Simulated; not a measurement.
Reactions of CH₄ClNOSi (`OC=N[SiH2]Cl`).

Computed with an electronic-structure code on PBE0-D4/def2-TZVP structures; ΔE is electronic, products minus reactants. CCSD(T)/CBS adds triple-zeta CCSD(T) − MP2 to the extrapolated MP2 energy (def2 sets, frozen cores). This one scheme is used for every species, atoms too. Double bonds are as drawn, so ΔE can hold a change between cis and trans. Functionals use def2-TZVPP. Open shells (•) are unrestricted, without spin–orbit coupling. Spin–orbit coupling would lower the free atoms: a little for C, Cl, O, Si. One conformer a species, not always the lowest.

| reaction | CCSD(T)/CBS(def2) (eV) |
| --- | --- |
| `O/C=N/[SiH2]Cl` + `[OH][AlH][Cl]` → `[OH][Al]([Cl])[SiH2]Cl` + `N=CO` | 0.64 |
| `O/C=N/[SiH2]Cl` + H₂ → `C=N[SiH2]Cl` + H₂O | -0.12 |
| `O/C=N/[SiH2]Cl` + `N=C=O` → `O=C=N[SiH2]Cl` + `N=CO` | ? |
| `O/C=N/[SiH2]Cl` → `NC(=O)[SiH2]Cl` | 0.30 |
| `O/C=N/[SiH2]Cl` → `O[Si]1(Cl)CN1` | -0.30 |
| `O/C=N/[SiH2]Cl` + `CO[SiH2]Cl` → `Cl[SiH2]O[SiH2]Cl` + `C/N=C/O` | -0.87 |
| `O/C=N/[SiH2]Cl` + `CC#CCF` → `CC#C[SiH2]Cl` + `O/C=N/CF` | 0.30 |
| `O/C=N/[SiH2]Cl` → C• + Cl• + 4 H• + N• + O• + Si• | 34.61 |
| `O/C=N/[SiH2]Cl` + `C#C[SiH2]O` → `O[SiH2][SiH2]Cl` + `C#C/N=C/O` | ? |
| `O/C=N/[SiH2]Cl` + `C=N` → `C=N[SiH2]Cl` + `N=CO` | ? |

Task: Fill in the missing values. (An estimate is asked.)

Result: the program gave: `O/C=N/[SiH2]Cl` + `N=C=O` → `O=C=N[SiH2]Cl` + `N=CO`: -0.31 eV; `O/C=N/[SiH2]Cl` + `C#C[SiH2]O` → `O[SiH2][SiH2]Cl` + `C#C/N=C/O`: +1.73 eV; `O/C=N/[SiH2]Cl` + `C=N` → `C=N[SiH2]Cl` + `N=CO`: +0.14 eV.

Largest T1 diagnostic: 0.018, for `N=C=O`.

Wall times of runs on species here (2 to 10 atoms): PBE0-D4/def2-TZVPP single point (21 runs), 0.05 to 5.5 s each; PBE0-D4/def2-TZVP vibrational analysis (17 runs), 0.15 s to 4.5 min each. They ran on 2 to 4 threads of various Arm Neoverse and Intel Xeon processors (where recorded). Some hosts were shared with other jobs. The program was a development build.
